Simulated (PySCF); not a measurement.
Telling isomers of C11H12 apart by NMR

[PySCF: shielding tensors at PBE0/pcSseg-1 (GIAO); geometry from PBE0-D3(BJ)/def2-SVP; J couplings at B3LYP/pcJ-1 (spin–dipole term left out of most H,H and C,H couplings); gas phase; one averaged value for each set of equivalent atoms; a single conformation; relativity neglected]

δ = σ(ref) − σ, references computed at the same level: TMS for ¹H and ¹³C. Multiplet labels drop J under 1 Hz and among equivalent protons, and merge close values. Unscaled 3J(H,H) run several per cent high. Shifts are as computed. Against solution values, carbons near 30 ppm lie about +2 ppm off and those near 130 ppm about +5 ppm. Of 1313 compounds with measured shifts, 239 miss one by over three times the rms of a fit or turn the order of signals round; such compounds aren't used in these exercises.

(1) Tabulate the signals of `CCC1=CCc2ccccc21`, `C=CC#C/C=C\C#CC(C)C`, `C#Cc1cc(C)ccc1CC` and their relative energies.

(2) What is the quickest way to tell C=CC#C/C=C\C#CC(C)C from C#Cc1cc(C)ccc1CC?

(3) What is the quickest way to tell CCC1=CCc2ccccc21 from C=CC#C/C=C\C#CC(C)C?

(4) What is the quickest way to tell CCC1=CCc2ccccc21 from C#Cc1cc(C)ccc1CC?

Answers

(1) 
| SMILES | carbon types | δC | δH | E rel. (kcal/mol) |
| --- | --- | --- | --- | --- |
| CCC1=CCc2ccccc21 | 3×C 5×CH 2×CH2 1×CH3 | 154.9, 150.1, 149.4, 136.0, 131.5, 129.9, 129.1, 124.2, 40.4, 25.2, 16.5 | 7.54 (m, 1H), 7.54 (m, 1H), 7.42 (m, 1H), 7.31 (m, 1H), 6.35 (tt, 1H), 3.35 (ddt, 2H), 2.59 (qdt, 2H), 1.23 (t, 3H) | 0.0 |
| C=CC#C/C=C\C#CC(C)C | 4×C 4×CH 1×CH2 2×CH3 | 137.5, 129.8, 127.0, 126.3, 118.1, 106.8, 98.4, 84.5, 24.8, 24.4 | 6.13 (m, 1H), 6.13 (m, 1H), 5.93 (m, 1H), 5.84 (m, 1H), 5.80 (m, 1H), 2.73 (sept of d of d, 1H), 1.28 (d, 6H) | 104.1 |
| C#Cc1cc(C)ccc1CC | 4×C 4×CH 1×CH2 2×CH3 | 152.2, 140.8, 140.0, 135.2, 134.0, 125.7, 90.1, 86.2, 31.8, 22.6, 17.9 | 7.47 (dq, 1H), 7.22 (m, 1H), 7.22 (m, 1H), 3.34 (s, 1H), 2.68 (q, 2H), 2.33 (d, 3H), 1.20 (t, 3H) | 37.3 |

Energies are electronic energies at PBE0/pcSseg-1 on these geometries, without zero-point or thermal terms, each for the one conformer computed, which needn't be the lowest.

(2) Count the carbon signals: 10 against 11. The first has a terminal =CH2 carbon at 137.5 ppm, the second an sp3 CH2 on an aromatic ring at 31.8 ppm. Their most deshielded carbons lie at 137.5 and 152.2 ppm. In the proton spectra the most deshielded non-exchanging signals are 6.13 (m, 1H) and 7.47 (dq, J = 1.7, 1.0 Hz, 1H).

(3) Count the carbon signals: 11 against 10. The first has an sp3 CH2 on an aromatic ring at 40.4 ppm, the second a terminal =CH2 carbon at 137.5 ppm. Their most deshielded carbons lie at 154.9 and 137.5 ppm. In the proton spectra the most deshielded non-exchanging signals are 7.54 (m, 1H) and 6.13 (m, 1H).

(4) Both give the same number of carbon signals, but DEPT or the intensities differ. The first has an aromatic CH at 124.2 ppm, the second an alkyne carbon (C) at 86.2 ppm. Their most deshielded carbons lie at 154.9 and 152.2 ppm.

Wall times with 23 atoms in the input: PBE0/pcSseg-1 NMR shielding (3 runs), 61 to 83 s each; B3LYP/pcJ-1 indirect spin-spin coupling (3 runs), 1.8 to 3.9 min each. They ran on 1 to 2 threads of Arm Neoverse V1 or Intel Xeon Platinum 8259CL. Each time covers all that its run computed. The hosts were shared with other jobs.
